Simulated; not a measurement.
Neutral cerium, 58 electrons, occupied as [Kr] 4d10 4f1 5s2 5p5 5d1 6s2 7s1 (not the ground configuration). Method: scalar-relativistic Kohn-Sham, LDA (Slater exchange, Perdew-Wang correlation), spin-polarised, spherical densities, finite nucleus; open shells are filled with parallel spins first (spin-orbit coupling, left out, can overturn this in heavy ions); Fermi nuclear charge, rms radius 4.8771 fm; computed with a radial shooting solver on a logarithmic mesh with Libxc functionals.

Local quantities along the radius. ELF = 1/(1 + alpha^2) is the electron localisation function; alpha = (tau - tau_W)/tau_unif compares the Pauli kinetic energy density with that of the uniform gas (summed over spins); s = |grad rho|/(2 (3 pi^2)^(1/3) rho^(4/3)) is the reduced gradient. tau is taken from the large components.

r (bohr)	ELF	alpha	s
0.000869	0.999	0.02394	0.8737
0.001028	0.999	0.02390	0.8004
0.001206	0.999	0.02404	0.7414
0.001427	0.999	0.02441	0.6895
0.001688	0.999	0.02503	0.6465
0.001981	0.999	0.02591	0.6130
0.002343	0.999	0.02720	0.5848
0.002772	0.999	0.02897	0.5631
0.003279	0.999	0.03136	0.5473
0.003848	0.999	0.03440	0.5373
0.004552	0.999	0.03869	0.5322
0.005385	0.998	0.04457	0.5323
0.006319	0.997	0.05231	0.5374
0.007475	0.996	0.06380	0.5483
0.008842	0.994	0.08064	0.5651
0.01038	0.989	0.1046	0.5870
0.01227	0.980	0.1436	0.6162
0.01452	0.959	0.2066	0.6507
0.01718	0.912	0.3110	0.6873
0.02016	0.816	0.4742	0.7161
0.02384	0.645	0.7412	0.7229
0.02821	0.455	1.095	0.6792
0.0331	0.342	1.386	0.5743
0.03916	0.332	1.419	0.4267
0.04632	0.427	1.158	0.3140
0.05436	0.577	0.8562	0.2810
0.0643	0.704	0.6484	0.3129
0.07606	0.748	0.5811	0.3828
0.08998	0.694	0.6641	0.4615
0.1056	0.541	0.9214	0.5045
0.1249	0.368	1.310	0.4506
0.1478	0.346	1.376	0.3024
0.1734	0.488	1.024	0.2185
0.2051	0.677	0.6914	0.2595
0.2426	0.756	0.5675	0.3849
0.2847	0.697	0.6589	0.5451
0.3368	0.420	1.175	0.6727
0.3984	0.203	1.979	0.5027
0.4713	0.340	1.393	0.2023
0.5531	0.653	0.7291	0.2129
0.6543	0.758	0.5656	0.3702
0.774	0.676	0.6927	0.5556
0.9083	0.460	1.084	0.6944
1.074	0.289	1.570	0.6715
1.271	0.359	1.337	0.5372
1.492	0.566	0.8762	0.5507
1.764	0.629	0.7687	0.7120
2.087	0.462	1.079	0.9129
2.469	0.254	1.713	1.010
2.897	0.217	1.899	0.9536
3.427	0.361	1.331	0.9792
4.054	0.521	0.9582	1.264
4.758	0.273	1.633	1.717
5.628	0.040	4.870	1.900
6.658	0.062	3.889	1.025
7.813	0.587	0.8384	0.5934
9.242	0.982	0.1367	0.9553
10.93	0.999	0.02601	1.692
12.93	1.000	0.005880	2.946
15.18	1.000	0.001615	5.213
17.95	1.000	0.0004468	10.32
21.24	1.000	0.0001232	22.85

On this mesh the ELF has minima near r = 0.039, 0.15, 0.40, 1.1, 2.9, 5.6 bohr, which separate the shells, and maxima near 0.076 (0.75), 0.24 (0.76), 0.65 (0.76), 1.8 (0.63), 4.1 (0.52).

The run behind this took 0.37 s (wall time) on one thread (processor not recorded).
